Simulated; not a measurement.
These are the eigenvalues of the occupied orbitals of an atom or ion with whole-number occupations (eV). All-electron calculation, scalar-relativistic Kohn-Sham, exchange-only LDA, spin-polarised, spherical densities, point nucleus. Program: a radial shooting solver on a logarithmic mesh with Libxc functionals.

| orbital | eigenvalue |
|---|---|
| 1s | -111996.6 |
| 2s | -26528.61 |
| 2p | -23560.05 |

Which element is it, and in what charge state? The configuration may be excited. Open shells, if any, are filled with parallel spins first.

Answer. Z = 88, radium, charge +78: Ra78+ in [Ne]. The list shows which subshells hold electrons but not how many an open one holds; the 1s level, -4115.8 hartree, gives Z - s = 90.7 by -(Z - s)^2/2, which with screening and relativity narrows Z to a few neighbours, and the depths of the outer levels then fix element, charge and occupations together.

Timing: the run behind this needed 0.09 s of wall time on one thread (processor not recorded).
